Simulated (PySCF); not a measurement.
Ga(H)2(OH)(PH3) (GaH6OP), SMILES P.[OH][GaH2] (of its parts, which are bonded in the computed structure), neutral, multiplicity 1.

Geometry: B3LYP-D3(BJ)/def2-SVP. The structure was generated by enumeration; whether it is a known compound was not checked.

Computed with B3LYP-D3(BJ)/def2-SVP run with PySCF 2.14.0.

Frequencies are harmonic and unscaled.

```json
[
 {"mode": "1", "ν (cm⁻¹)": "49", "IR (km/mol)": "8.3", "Raman (Å⁴/amu)": "0.6", "depolarisation": "0.68", "moving atoms (share of kinetic energy)": "O 58 %, H 23 %, P 12 %"},
 {"mode": "2", "ν (cm⁻¹)": "106", "IR (km/mol)": "0.2", "Raman (Å⁴/amu)": "0.1", "depolarisation": "0.69", "moving atoms (share of kinetic energy)": "H 93 %"},
 {"mode": "3", "ν (cm⁻¹)": "138", "IR (km/mol)": "12.7", "Raman (Å⁴/amu)": "0.2", "depolarisation": "0.15", "moving atoms (share of kinetic energy)": "P 57 %, Ga 32 %, H 11 %"},
 {"mode": "4", "ν (cm⁻¹)": "217", "IR (km/mol)": "8.1", "Raman (Å⁴/amu)": "0.6", "depolarisation": "0.73", "moving atoms (share of kinetic energy)": "H 96 %"},
 {"mode": "5", "ν (cm⁻¹)": "314", "IR (km/mol)": "56.1", "Raman (Å⁴/amu)": "2.1", "depolarisation": "0.70", "moving atoms (share of kinetic energy)": "H 81 %, O 11 %"},
 {"mode": "6", "ν (cm⁻¹)": "335", "IR (km/mol)": "22.7", "Raman (Å⁴/amu)": "6.1", "depolarisation": "0.74", "moving atoms (share of kinetic energy)": "H 86 %, P 11 %"},
 {"mode": "7", "ν (cm⁻¹)": "461", "IR (km/mol)": "27.2", "Raman (Å⁴/amu)": "10.3", "depolarisation": "0.73", "moving atoms (share of kinetic energy)": "H 90 %"},
 {"mode": "8", "ν (cm⁻¹)": "499", "IR (km/mol)": "40.1", "Raman (Å⁴/amu)": "12.0", "depolarisation": "0.73", "moving atoms (share of kinetic energy)": "H 96 %"},
 {"mode": "9", "ν (cm⁻¹)": "636", "IR (km/mol)": "247.2", "Raman (Å⁴/amu)": "11.1", "depolarisation": "0.14", "moving atoms (share of kinetic energy)": "H 65 %, O 25 %, Ga 10 %"},
 {"mode": "10", "ν (cm⁻¹)": "658", "IR (km/mol)": "118.3", "Raman (Å⁴/amu)": "6.3", "depolarisation": "0.43", "moving atoms (share of kinetic energy)": "O 52 %, H 35 %, Ga 13 %"},
 {"mode": "11", "ν (cm⁻¹)": "733", "IR (km/mol)": "89.0", "Raman (Å⁴/amu)": "17.0", "depolarisation": "0.74", "moving atoms (share of kinetic energy)": "H 95 %"},
 {"mode": "12", "ν (cm⁻¹)": "813", "IR (km/mol)": "95.3", "Raman (Å⁴/amu)": "3.5", "depolarisation": "0.75", "moving atoms (share of kinetic energy)": "H 90 %, O 9 %"},
 {"mode": "13", "ν (cm⁻¹)": "1002", "IR (km/mol)": "68.0", "Raman (Å⁴/amu)": "21.0", "depolarisation": "0.59", "moving atoms (share of kinetic energy)": "H 92 %"},
 {"mode": "14", "ν (cm⁻¹)": "1119", "IR (km/mol)": "12.2", "Raman (Å⁴/amu)": "34.8", "depolarisation": "0.75", "moving atoms (share of kinetic energy)": "H 98 %"},
 {"mode": "15", "ν (cm⁻¹)": "1120", "IR (km/mol)": "8.9", "Raman (Å⁴/amu)": "37.2", "depolarisation": "0.75", "moving atoms (share of kinetic energy)": "H 98 %"},
 {"mode": "16", "ν (cm⁻¹)": "1928", "IR (km/mol)": "191.0", "Raman (Å⁴/amu)": "142.9", "depolarisation": "0.20", "moving atoms (share of kinetic energy)": "H 99 %"},
 {"mode": "17", "ν (cm⁻¹)": "1964", "IR (km/mol)": "149.2", "Raman (Å⁴/amu)": "152.7", "depolarisation": "0.18", "moving atoms (share of kinetic energy)": "H 99 %"},
 {"mode": "18", "ν (cm⁻¹)": "2415", "IR (km/mol)": "60.1", "Raman (Å⁴/amu)": "363.1", "depolarisation": "0.15", "moving atoms (share of kinetic energy)": "H 98 %"},
 {"mode": "19", "ν (cm⁻¹)": "2448", "IR (km/mol)": "25.4", "Raman (Å⁴/amu)": "163.1", "depolarisation": "0.48", "moving atoms (share of kinetic energy)": "H 97 %"},
 {"mode": "20", "ν (cm⁻¹)": "2463", "IR (km/mol)": "20.2", "Raman (Å⁴/amu)": "132.6", "depolarisation": "0.66", "moving atoms (share of kinetic energy)": "H 97 %"},
 {"mode": "21", "ν (cm⁻¹)": "3848", "IR (km/mol)": "37.1", "Raman (Å⁴/amu)": "111.0", "depolarisation": "0.25", "moving atoms (share of kinetic energy)": "H 94 %"}
]
```
